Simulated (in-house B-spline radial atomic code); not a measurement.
Atomic self-consistent-field run: Mt LXIV (Mt63+). Level of theory: scalar-relativistic (X2C) wB97X, spin-polarised, spherical fractional occupations, Fermi nucleus of rms radius 6.01962 fm; calculated with a B-spline radial code for spherical atoms.

Command:
```bash
python run_scf.py task.json out
```
Settings (nuclear radius in fm, mass in u):
```
Z                109
configuration    [Kr] 4d10
hamiltonian      x2c
method           wb97x
spin_polarised   True
nucleus          fermi
rms_radius       6.01962
atomic_mass      277.15353
speed_of_light   137.035999084
```

Output (hartree, bohr):
```
 radial grid: 55 intervals, B-splines of order 8, outer radius 1.6327 bohr

 iter        energy (Eh)    residual
    1      -40375.813699    1.46e+01
    2      -40543.349019    1.71e+00
    3      -40547.707794    7.10e-01
    4      -40548.452097    2.93e-01
    5      -40548.599272    5.10e-02
    6      -40548.604116    4.84e-04
    7      -40548.604116    6.16e-06
    8      -40548.604116    2.76e-07

 total energy                    -40548.60412
 kinetic                           57369.5965
 electron-nucleus                -105071.8248
 Hartree                            7683.8505
 exact exchange                      -88.0482
 exchange-correlation               -442.1782

 orbital      occ     eigenvalue          <r>       <r^2>       <1/r>       r_max
 1s up      1.000     -6657.6292   0.00928636 0.000130369     215.435    0.004517
 1s down    1.000     -6657.6292   0.00928636 0.000130369     215.435    0.004517
 2s up      1.000     -1441.8590       0.0421  0.00218124      53.504      0.0359
 2s down    1.000     -1441.8590       0.0421  0.00218124      53.504      0.0359
 2p up      3.000     -1150.9817    0.0418726   0.0021777     31.5648     0.03184
 2p down    3.000     -1150.9817    0.0418726   0.0021777     31.5648     0.03184
 3s up      1.000      -477.9742       0.1112   0.0143286     18.1957      0.1041
 3s down    1.000      -477.9742       0.1112   0.0143286     18.1957      0.1041
 3p up      3.000      -399.0758     0.118518   0.0164256     12.5017      0.1103
 3p down    3.000      -399.0758     0.118518   0.0164256     12.5017      0.1103
 3d up      5.000      -342.8743      0.11033    0.014175     10.8223     0.09177
 3d down    5.000      -342.8743      0.11033    0.014175     10.8223     0.09177
 4s up      1.000      -214.9615     0.228237   0.0589644      8.0301      0.2246
 4s down    1.000      -214.9615     0.228237   0.0589644      8.0301      0.2246
 4p up      3.000      -186.9338     0.246562   0.0691505     6.06321      0.2435
 4p down    3.000      -186.9338     0.246562   0.0691505     6.06321      0.2435
 4d up      5.000      -164.8764     0.249029   0.0711144     5.37551       0.243
 4d down    5.000      -164.8764     0.249029   0.0711144     5.37551       0.243
```

Time taken, with all properties: 0.64 s on 1 thread of Arm Neoverse V1 (shared host).

One-electron X2C: radii and densities carry no picture-change correction, so inner-shell <1/r> comes out high (for 1s by about 2 % at Z = 33, 5 % at 54, 10 % at 75, 30 % at 118) and <r> low.
